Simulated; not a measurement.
All-electron atom: Th22+ in [Xe] 4f14 (the NIST ground configuration).

Calculated with a radial shooting solver on a logarithmic mesh with Libxc functionals: scalar-relativistic Kohn-Sham, LDA (Slater exchange, VWN5 correlation), spin-polarised, spherical densities, finite nucleus; Fermi nuclear charge, rms radius 5.7848 fm.

Energy parts (eV):
part                       energy
total                  -714123.52
kinetic                 831982.70
electron-nucleus      -1766290.01
Hartree                 231627.60
exchange-correlation    -11443.81

Orbitals (lengths in bohr, moments of r in powers of bohr):
orbital  occ.  eigenvalue (eV)      <r^2>
1s          2        -110340.9  0.0002789
2s          2        -20880.94   0.004177
2p          6        -17578.18   0.003689
3s          2        -5605.074    0.02673
3p          6        -4682.039    0.02840
3d         10        -3851.383    0.02358
4s          2        -1770.186     0.1234
4p          6        -1466.559     0.1427
4d         10        -1151.314     0.1550
4f         14        -814.0467     0.1531
5s          2        -736.7193     0.4891
5p          6        -633.8473     0.5849
5d          0        -518.9179     0.7095
6s          0        -404.0990      1.459

The highest occupied level is 5p at -633.85 eV. For comparison, the ionisation energy in NIST's Atomic Spectra Database is 650 eV (theoretical). In exact Kohn-Sham theory the highest level is minus the ionisation energy, but local and semilocal functionals leave it too shallow, through self-interaction and a potential that decays too fast; potentials with the right tail come closer. The density falls to 0.001 e/bohr^3 at r = 1.63 bohr. Summed over all electrons, <r^2> = 9.775 bohr^2, which gives a Langevin (diamagnetic) susceptibility term of -7.74 x 10^-6 cm^3/mol.

Beside tabulated values, note that scalar-relativistic runs lack spin-orbit coupling.

Time and hardware: the calculation behind this took 0.27 s on one thread (processor not recorded).
